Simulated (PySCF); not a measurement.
**How methods differ on the ionisation energy of Pu⁶²⁺**

Pu⁶²⁺ [Ar] 3d10 4s2 4p2 [4p1/2^2, M_J = 0] → Pu⁶³⁺ [Ar] 3d10 4s2 4p1 [4p1/2^1, M_J = 1/2], as a difference of total energies. All numbers are calculated (PySCF 2.14, the two-component X2C-1e Hamiltonian, in an uncontracted even-tempered set (16 s from 11 bohr⁻², ratio 2.8; 14 p from 15 bohr⁻², ratio 2.8; 8 d from 26 bohr⁻², ratio 2.8; 4 f from 60 bohr⁻², ratio 3)). Correlated levels: [Ne] frozen; the 78 highest virtual spinors dropped. "Screened" scales the spin-orbit matrix elements by Boettger's factors to mimic the two-electron term; Breit and QED terms are absent.

```
                    method  ionisation energy (eV)
           GHF (spin-free)                  4241.3
          GMP2 (spin-free)                  4242.5
 GHF (screened spin-orbit)                  4486.3
GMP2 (screened spin-orbit)                  4487.8
```

Breit and QED terms and the two-electron picture change are absent.

The spin-free rows relax to the high-spin LS determinant and lack the spin-orbit shift.

The labels give the starting determinants; with spin-orbit coupling the two ends relaxed to ⟨J²⟩ = 0.00, ⟨L²⟩ = 1.45, ⟨S²⟩ = 1.45 and ⟨J²⟩ = 0.75, ⟨L²⟩ = 2.16, ⟨S²⟩ = 0.90.

For comparison: 4496 ± 15 eV (theoretical estimate listed by NIST; NIST Atomic Spectra Database, ionization energies).
